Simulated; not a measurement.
C2HBCl, SMILES `C#C[B-]Cl` (singlet; the order of the spin states depends on the level) (charge -1, multiplicity 1). This singlet lies 0.06 eV below the relaxed triplet at the level B3LYP/aug-cc-pVTZ // B3LYP-D3(BJ)/def2-TZVPD; other levels give the other order.

Cartesian coordinates (Å):
SMILES: C#C[B-]Cl
```xyz
5

C     -1.3050    -0.0851     0.1127
C     -0.0851    -0.1679     0.1378
B      1.4090    -0.4221     0.2946
Cl     2.3448     0.8117    -0.7547
H     -2.3636    -0.1366     0.1926
```
Charge -1, spin multiplicity 1.

The restricted HF start is unstable towards unrestricted orbitals.

Give the natural occupations of the active orbitals, the CASSCF energy and the corrected energy for frozen-core fic-MRCISD+Q@CASSCF(2e,2o)/aug-cc-pVTZ // B3LYP-D3(BJ)/def2-TZVPD.


The natural occupations is 1.93, 0.07 and the CASSCF energy comes out as -560.4936 Ha. The corrected energy comes out as -561.0992 Ha and the weight of the reference is 0.851.
